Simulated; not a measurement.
Consider the ligand exchange at a B–C bond: `FBC1N[SiH2]1` + `N=CO` → `O/C=N/BF` + `C1N[SiH2]1`.

Isolated molecules relaxed with PBE0-D4/def2-TZVP; ΔE leaves out vibrations. CBS: MP2 limit from def2 TZ/QZ plus the TZ coupled-cluster correction, frozen cores. This one scheme is used for every species. DFT in def2-TZVPP. B3LYP here is the variant with VWN-RPA as its local correlation; programs differ in this. Each species was taken in one conformer, which may not be the lowest.

`FBC1N[SiH2]1`:

Z-matrix (Å, degrees):
```
C
B 1 1.522
Si 1 1.868 2 112.8
N 1 1.495 2 120.7 3 -67.9
H 1 1.091 2 118.6 3 132.3
F 2 1.330 1 121.1 3 63.6
H 2 1.201 1 121.3 3 -112.1
H 3 1.479 1 116.4 2 137.3
H 3 1.474 1 123.3 2 -14.7
H 4 1.010 1 114.1 2 -142.3
```

`N=CO`:

Cartesian coordinates in Å:
```
N -0.295 0.940 -0.323
C 0.047 -0.105 0.288
O 0.347 -1.238 -0.354
H -0.485 1.699 0.323
H 0.145 -0.241 1.367
H 0.242 -1.056 -1.300
```

`O/C=N/BF`:

```xyz
8

O     0.728    1.977    0.305
C     0.769    0.642    0.272
N    -0.176   -0.084   -0.075
B    -0.776   -1.319   -0.260
F    -0.776   -1.888   -1.468
H    -0.153    2.253    0.013
H     1.752    0.287    0.589
H    -1.368   -1.868    0.624
```

`C1N[SiH2]1`:

Z-matrix (Å, degrees):
```
C
Si 1 1.829
N 1 1.494 2 61.5
H 1 1.090 2 117.4 3 107.8
H 1 1.087 2 123.6 3 -101.3
H 2 1.481 1 117.8 3 -107.7
H 2 1.478 1 124.7 3 97.4
H 3 1.009 1 116.0 2 119.2
```

```tsv
level	ΔE (kcal/mol)	difference from CCSD(T)/CBS
PBE-D4	-13.8	-1.4
r2SCAN-D4	-13.8	-1.4
PBE0-D4	-13.6	-1.2
B3LYP-D4	-14.9	-2.5
ωB97X-V	-13.6	-1.2
ωB97M-V	-13.5	-1.1
B2PLYP	-14.6	-2.2
PBE	-14.3	-1.9
r2SCAN	-13.9	-1.5
PBE0	-14.1	-1.7
B3LYP	-15.7	-3.3
HF/def2-TZVPP	-15.4	-3.0
MP2/def2-TZVPP	-12.9	-0.5
SCS-MP2/def2-TZVPP	-13.3	-0.9
CCSD/def2-TZVPP	-13.0	-0.6
CCSD(T)/def2-TZVPP	-12.6	-0.2
HF/def2-QZVPP	-15.4	-3.0
MP2/def2-QZVPP	-12.8	-0.4
SCS-MP2/def2-QZVPP	-13.2	-0.8
HF/CBS(def2)	-15.4	-3.0
MP2/CBS(def2)	-12.7	-0.3
CCSD/CBS(def2)	-12.8	-0.4
CCSD(T)/CBS	-12.4	0
```

Largest T1 diagnostic among the species: 0.015.

The D4 term adds +0.9 kcal/mol with B3LYP and +0.5 kcal/mol with PBE0; it sums over pairs of atoms, weighted by their polarisabilities, and B3LYP, whose exchange is more repulsive, gets the larger term. In def2-TZVPP, CCSD(T) changes the Hartree–Fock value by +2.8 kcal/mol (the triples alone add +0.4 kcal/mol) and MP2 changes it by +2.5 kcal/mol.

CCSD(T)/CBS has its own doubt, a few kJ/mol and more with outer-core shells, so smaller differences from it don't rank the levels.

Wall times of runs on species here (6 to 10 atoms): PBE-D4/def2-TZVPP single point (4 runs), 0.9 to 2.2 s each on 2 to 4 threads; B3LYP-D4/def2-TZVPP single point (4 runs), 1.1 to 3.7 s each on 2 to 4 threads; wB97X-V/def2-TZVPP single point (4 runs), 2.7 to 7 s each on 2 to 4 threads; MP2/def2-QZVPP single point (3 runs), 14 to 18 s each on 2 to 4 threads; CCSD(T)/def2-TZVPP single point (4 runs), 8 s to 1.7 min each on 2 to 4 threads; CCSD(T)/def2-QZVPP single point, 9.2 min on 2 threads. They ran on Arm Neoverse V1 or Arm Neoverse V2. The hosts were shared, and the program was a development build.
